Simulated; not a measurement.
Input (CCSD(T,core; 1s of Na to Cl frozen)/cc-pwCVTZ): A basis named .json is the Basis Set Exchange file of that set.

Input:
```yaml
crystal:
  periodic: [false, false, false]
  atoms:
    - {symbol: F, position_ang: [-1.18052945, -0.44662393, 0.00012778]}
    - {symbol: S, position_ang: [0.00107893, 0.50509259, -0.00997059]}
    - {symbol: F, position_ang: [1.17861135, -0.45131845, 0.01759770]}
basis:
  gaussian:
    orbitals: cc-pwCVTZ.json
total_charge: 1
magnetization: {spin_polarized: true, initial_magnetization: 1}
correlation: {method: ccsd_t, frozen_orbitals: {F: 0, S: 1}}
```

End of the output:

```
WARN dft: RAYON_NUM_THREADS=1 ignored (pool sized by the plan → 1); use --threads N
Functional definition: HF
integrals: 0.52 GiB planned
877 factors; integrals over basis functions are off by at most 9.5e-4 eV
mean field: 0.43 GiB planned
mean field evaluation 1: about -16215.7276 eV, gradient 4.2e1 eV
mean field evaluation 2: about -16215.7443 eV, gradient 4.2e1 eV
mean field evaluation 4: about -16220.9862 eV, gradient 2.6e0 eV
mean field evaluation 8: about -16221.0683 eV, gradient 1.5e-1 eV
mean field evaluation 16: about -16221.0271 eV, gradient 9.1e-1 eV
mean field -16221.06866500 eV, -596.1132784035 hartree, gradient 8.3e-6 eV, S^2 0.776411; 0 other end points of the search recorded, 0 dependent functions left out
1 core orbitals not correlated
reference -16221.06866500 eV, -596.1132784035 hartree; 16, 15 occupied and 128, 129 virtual orbitals, 877 factors
second order -28.23586717 eV of doubles, -0.00000000 eV of singles
coupled cluster: 1.76 GiB planned
cycle   1  -27.82584504 eV  change    4.1e-1 eV  update   1.1e-1
cycle   2  -28.36132629 eV  change   -5.4e-1 eV  update   4.0e-2
cycle   3  -28.52400050 eV  change   -1.6e-1 eV  update   2.4e-2
cycle   4  -28.50089559 eV  change    2.3e-2 eV  update   7.6e-3
cycle   5  -28.49742084 eV  change    3.5e-3 eV  update   3.6e-3
cycle   6  -28.50082191 eV  change   -3.4e-3 eV  update   1.1e-3
cycle   7  -28.50092869 eV  change   -1.1e-4 eV  update   4.0e-4
cycle   8  -28.50084139 eV  change    8.7e-5 eV  update   1.4e-4
cycle   9  -28.50087709 eV  change   -3.6e-5 eV  update   4.8e-5
cycle  10  -28.50086223 eV  change    1.5e-5 eV  update   2.1e-5
perturbative correction -0.79558922 eV, -0.0292373646 hartree
Total energy: -16250.36511645 eV, -597.1899031364 hartree
```
